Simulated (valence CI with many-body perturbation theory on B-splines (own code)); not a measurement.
## E1 line list for Og XXXVII

Method: relativistic CI+MBPT: four valence electrons over a frozen Dirac-Fock core [Xe] 4f14 5d10, a basis of 7 s, 7 p, 7 d, 7 f, 4 g, 2 h functions for each j, with the one-electron correlation potential Σ1, the two-electron term Σ2, the three-electron term Σ3, Breit, model QED; selected CI, second order for the rest, scaled by the run's own slope (own B-spline code, finite nucleus).

No measured spectrum was set against this ion. As an estimate, large intervals hold to a few tenths of a per cent, small ones and those within an open d or f shell to about a per cent. The start configuration was taken from a lighter ion of the sequence.

Lines 1 to 50 of 540 in falling wavelength, among levels below 572530 cm⁻¹, chosen from the strongest by gf and those to the six lowest levels. Wavelengths and rates use the calculated energies. Electric multipoles are in the length gauge, E1 and E2 with the static RPA response of the core. Weak lines are less certain than strong ones. Lines between different terms over intervals too small for the method are left out, as are lines whose strength nearly cancels. Where a level lies close to another of its J and parity, the split of strength between their lines is uncertain. The highest levels of a list are the least certain.

Levels are named by their leading jj configuration (3d3/2^4 stands for four electrons in 3d with j = 3/2), which in mixed levels can hold well under half, so a name can repeat and another be missing. Letters in brackets count levels of one name in rising energy.

| λ vac (Å) | Upper | Lower | A (s⁻¹) | S (a.u.) with core polarisation | S without |
| --- | --- | --- | --- | --- | --- |
| 2266 | (5f5/2 5f7/2^3) J=7 [c] | (5f5/2^2 5f7/2 6s) J=8 | 4.57e+03 | 3.94e-04 | 5.95e-04 |
| 1649 | (5f7/2^3 6s) J=4 | (5f7/2^4) J=4 [a] | 7.33e+03 | 1.46e-04 | 2.16e-04 |
| 1586 | (5f5/2 5f7/2^2 6s) J=3 [e] | (5f5/2^2 6s^2) J=4 | 1.50e+04 | 2.07e-04 | 3.15e-04 |
| 1504 | (5f5/2^2 5f7/2 6s) J=7 [b] | (5f5/2^2 5f7/2^2) J=8 [c] | 7.69e+03 | 1.94e-04 | 2.86e-04 |
| 1433 | (5f5/2^2 5f7/2^2) J=1 [b] | (5f5/2^3 6s) J=2 [a] | 2.92e+04 | 1.27e-04 | 1.92e-04 |
| 1368 | (5f5/2 5f7/2^3) J=4 [d] | (5f5/2^2 5f7/2 6s) J=5 [b] | 1.23e+04 | 1.39e-04 | 2.12e-04 |
| 1302 | (5f5/2^3 6s) J=4 | (5f5/2^3 5f7/2) J=4 [a] | 1.01e+03 | 9.88e-06 | 1.50e-05 |
| 1229 | (5f5/2 5f7/2^3) J=5 [d] | (5f5/2^2 5f7/2 6s) J=5 [b] | 1.05e+04 | 1.06e-04 | 1.59e-04 |
| 1157 | (5f5/2 5f7/2^2 6s) J=8 [b] | (5f5/2 5f7/2^3) J=8 [b] | 1.77e+04 | 2.30e-04 | 3.41e-04 |
| 1146 | (5f5/2^2 5f7/2 6s) J=2 [d] | (5f5/2^2 5f7/2^2) J=3 [c] | 3.27e+04 | 1.21e-04 | 1.81e-04 |
| 1145 | (5f5/2 5f7/2^2 6s) J=4 [e] | (5f5/2 5f7/2^3) J=5 [d] | 2.44e+04 | 1.63e-04 | 2.43e-04 |
| 1115 | (5f5/2^2 5f7/2^2) J=4 [f] | (5f5/2^3 6s) J=5 | 4.20e+04 | 2.59e-04 | 3.90e-04 |
| 1112 | (5f5/2 5f7/2 6s^2) J=5 | (5f5/2 5f7/2^2 6s) J=6 [c] | 2.64e+04 | 1.97e-04 | 2.97e-04 |
| 1098 | (5f5/2^3 6s) J=5 | (5f5/2^3 5f7/2) J=4 [a] | 5.34e+02 | 3.83e-06 | 5.43e-06 |
| 1084 | (5f5/2^2 5f7/2 6s) J=3 [d] | (5f5/2^2 5f7/2^2) J=4 [d] | 2.77e+04 | 1.22e-04 | 1.81e-04 |
| 1059 | (5f5/2 5f7/2^2 6s) J=5 [d] | (5f5/2 5f7/2^3) J=6 [b] | 1.86e+04 | 1.20e-04 | 1.81e-04 |
| 1047 | (5f7/2^3 6s) J=3 | (5f7/2^4) J=4 [b] | 3.80e+04 | 1.51e-04 | 2.27e-04 |
| 1017 | (5f5/2^2 5f7/2 6s) J=4 [d] | (5f5/2^2 5f7/2^2) J=5 [d] | 3.79e+04 | 1.77e-04 | 2.64e-04 |
| 1007 | (5f5/2 5f7/2^2 6s) J=3 [e] | (5f5/2 5f7/2^3) J=3 [d] | 3.23e+04 | 1.14e-04 | 1.71e-04 |
| 984.3 | (5f5/2 5f7/2^2 6s) J=3 [e] | (5f5/2 5f7/2^3) J=2 [c] | 2.67e+04 | 8.79e-05 | 1.31e-04 |
| 983.8 | (5f7/2^3 6s) J=5 [b] | (5f7/2^4) J=5 | 2.72e+04 | 1.40e-04 | 2.13e-04 |
| 971.4 | (5f5/2 5f7/2^2 6s) J=2 [a] | (5f5/2^2 5f7/2^2) J=2 [f] | 4.84e+04 | 1.09e-04 | 1.64e-04 |
| 964.3 | (5f5/2 5f7/2^3) J=5 [d] | (5f5/2^2 5f7/2 6s) J=6 [a] | 2.40e+04 | 1.17e-04 | 1.76e-04 |
| 961.1 | (5f5/2 5f7/2^2 6s) J=3 [b] | (5f5/2 5f7/2^3) J=3 [a] | 3.52e+04 | 1.08e-04 | 1.65e-04 |
| 958.7 | (5f7/2^3 6s) J=2 [a] | (5f7/2^4) J=2 [a] | 1.78e+05 | 3.88e-04 | 5.88e-04 |
| 957.8 | (5f5/2^3 6s) J=5 | (5f5/2^3 5f7/2) J=5 [a] | 1.75e+03 | 8.33e-06 | 1.26e-05 |
| 954.2 | (5f5/2^2 5f7/2 6s) J=7 [b] | (5f5/2^2 5f7/2^2) J=8 [b] | 2.01e+04 | 1.29e-04 | 1.94e-04 |
| 953.6 | (5f7/2^3 6s) J=2 [a] | (5f5/2 5f7/2^3) J=1 [c] | 6.11e+04 | 1.31e-04 | 1.92e-04 |
| 944.7 | (5f5/2 5f7/2^2 6s) J=7 [c] | (5f5/2 5f7/2^3) J=6 [a] | 4.03e+04 | 2.51e-04 | 3.79e-04 |
| 939.0 | (5f5/2^3 6s) J=1 | (5f5/2^3 5f7/2) J=1 [a] | 2.50e+03 | 3.06e-06 | 4.50e-06 |
| 934.3 | (5f5/2 5f7/2^2 6s) J=4 [d] | (5f5/2 5f7/2^3) J=5 [b] | 2.97e+04 | 1.08e-04 | 1.61e-04 |
| 932.0 | (5f7/2^3 6s) J=6 | (5f5/2 5f7/2^3) J=6 [d] | 3.79e+04 | 1.97e-04 | 2.91e-04 |
| 930.6 | (5f5/2 5f7/2^2 6s) J=2 [d] | (5f5/2 5f7/2^3) J=3 [b] | 5.87e+04 | 1.17e-04 | 1.76e-04 |
| 921.6 | (5f5/2 5f7/2^2 6s) J=6 [d] | (5f5/2 5f7/2^3) J=7 [b] | 2.44e+04 | 1.23e-04 | 1.85e-04 |
| 919.6 | (5f7/2^3 6s) J=1 | (5f7/2^4) J=2 [a] | 1.14e+05 | 1.31e-04 | 1.98e-04 |
| 918.6 | (5f5/2^2 5f7/2 6s) J=5 [a] | (5f5/2^3 5f7/2) J=6 [b] | 4.64e+04 | 1.95e-04 | 2.89e-04 |
| 918.3 | (5f5/2^2 5f7/2^2) J=4 [g] | (5f5/2^3 6s) J=5 | 2.48e+04 | 8.51e-05 | 1.28e-04 |
| 915.1 | (5f5/2 5f7/2 6s^2) J=6 | (5f5/2 5f7/2^2 6s) J=6 [d] | 2.36e+04 | 1.16e-04 | 1.65e-04 |
| 914.3 | (5f5/2 5f7/2^3) J=6 [d] | (5f5/2^2 5f7/2 6s) J=7 [a] | 2.85e+04 | 1.40e-04 | 2.11e-04 |
| 890.3 | (5f5/2 5f7/2^2 6s) J=4 [c] | (5f5/2 5f7/2^3) J=4 [a] | 4.64e+04 | 1.45e-04 | 2.20e-04 |
| 890.1 | (5f5/2 5f7/2^2 6s) J=5 [d] | (5f5/2 5f7/2^3) J=6 [a] | 2.89e+04 | 1.11e-04 | 1.67e-04 |
| 889.9 | (5f5/2^3 6s) J=2 [a] | (5f5/2^3 5f7/2) J=1 [a] | 7.36e+03 | 1.28e-05 | 1.95e-05 |
| 888.0 | (5f5/2 5f7/2 6s^2) J=4 | (5f5/2 5f7/2^2 6s) J=5 [b] | 2.84e+04 | 8.85e-05 | 1.34e-04 |
| 880.3 | (5f5/2 5f7/2^2 6s) J=1 [a] | (5f5/2^2 5f7/2^2) J=2 [f] | 1.08e+05 | 1.09e-04 | 1.63e-04 |
| 847.2 | (5f5/2 5f7/2^2 6s) J=7 [a] | (5f5/2^2 5f7/2^2) J=7 [c] | 2.41e+04 | 1.08e-04 | 1.63e-04 |
| 844.4 | (5f7/2^3 6s) J=4 | (5f5/2 5f7/2^3) J=4 [e] | 4.68e+04 | 1.25e-04 | 1.91e-04 |
| 844.0 | (5f5/2 5f7/2 6s^2) J=6 | (5f5/2 5f7/2^2 6s) J=7 [c] | 6.44e+04 | 2.49e-04 | 3.72e-04 |
| 838.7 | (5f5/2^2 5f7/2 6s) J=3 [a] | (5f5/2^3 5f7/2) J=2 [c] | 4.12e+04 | 8.39e-05 | 1.22e-04 |
| 832.5 | (5f7/2^3 6s) J=5 [b] | (5f5/2 5f7/2^3) J=5 [e] | 5.35e+04 | 1.68e-04 | 2.54e-04 |
| 830.1 | (5f5/2^2 5f7/2 6s) J=3 [e] | (5f5/2^2 5f7/2^2) J=4 [f] | 9.27e+04 | 1.83e-04 | 2.75e-04 |

Time and hardware: the calculation behind this took 4.1 min of wall time on one thread of Intel Xeon at 2.3 GHz. The host was shared with other jobs, which can slow a run.
